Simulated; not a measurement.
Two members of one family (Series GeMeX3), computed with an electronic-structure code in the gas phase; def2 core potentials for I, no spin–orbit coupling. The two geometries come from different levels. Binding counts from free atoms in the multiplicity of their measured ground term, without zero-point energy. A dash marks a value that wasn't run or was left out as unsound. The structures are stationary points that may keep the symmetry of their start.

First: GeMeI3 (singlet, charge 0, PBE-D4/def2-SVP geometry).

| atom | x (Å) | y (Å) | z (Å) |
| --- | --- | --- | --- |
| Ge1 | -0.766 | 0.145 | 0.111 |
| C2 | 1.140 | -0.216 | -0.165 |
| H3 | 1.268 | -1.297 | -0.368 |
| H4 | 1.690 | 0.072 | 0.751 |
| H5 | 1.490 | 0.382 | -1.028 |
| I6 | -1.116 | 2.618 | 0.596 |
| I7 | -1.627 | -1.218 | 2.079 |
| I8 | -2.078 | -0.486 | -1.976 |

| level | HOMO (eV) | LUMO (eV) | gap (eV) | vertical IE (eV) | binding per atom (eV) |
| --- | --- | --- | --- | --- | --- |
| PBE-D4/def2-SVP | -6.32 | -3.35 | 2.96 | – | 3.10 |
| PBE-D4/def2-TZVP | -6.43 | -3.42 | 3.00 | 8.74 | 3.10 |
| r2SCANh-D4/def2-TZVP | -7.15 | -3.06 | 4.09 | – | 3.04 |
| PBE0-D4/def2-SVP | -7.49 | -2.66 | 4.84 | – | 3.05 |
| PBE0-D4/def2-TZVP | -7.56 | -2.69 | 4.87 | 9.20 | 3.06 |

Second: GeMeF3 (singlet, charge 0, PBE0-D4/def2-SVP geometry).

Cartesian coordinates in Å:
```
Ge -0.471 -0.606 0.333
C 0.604 0.777 -0.427
H 0.060 1.245 -1.258
H 1.543 0.345 -0.798
H 0.824 1.531 0.341
F 0.308 -1.444 1.616
F -0.918 -1.819 -0.799
F -1.949 -0.031 0.993
```

Task: What does the change do? Estimate second minus first.

Result: 
```csv
level,Δ HOMO (eV),Δ LUMO (eV),Δ gap (eV),Δ vertical IE (eV),Δ binding per atom (eV)
PBE-D4/def2-SVP,-2.41,2.34,4.75,–,0.93
PBE-D4/def2-TZVP,-2.50,2.15,4.65,3.52,0.92
r2SCANh-D4/def2-TZVP,-2.78,2.61,5.39,–,0.89
PBE0-D4/def2-SVP,-2.97,2.67,5.64,–,0.86
PBE0-D4/def2-TZVP,-2.98,2.48,5.46,3.65,0.86
```

Wall times with 8 atoms in the input: PBE-D4/def2-SVP single point (2 runs), 0.8 to 6 s each; PBE0-D4/def2-SVP single point (2 runs), 1.2 to 14 s each; PBE-D4/def2-TZVP single point (6 runs), 1.6 to 25 s each; PBE0-D4/def2-SVP relaxation, 11 s; r2SCANh-D4/def2-TZVP single point (2 runs), 4.3 to 30 s each; PBE0-D4/def2-TZVP single point (6 runs), 4.3 s to 4.5 min each; PBE-D4/def2-SVP relaxation, 36 s. They ran on 4 threads of AMD EPYC or Arm Neoverse V1. The times give a sense of scale, and aren't a controlled comparison. The hosts were shared with other jobs. The program was a development build.
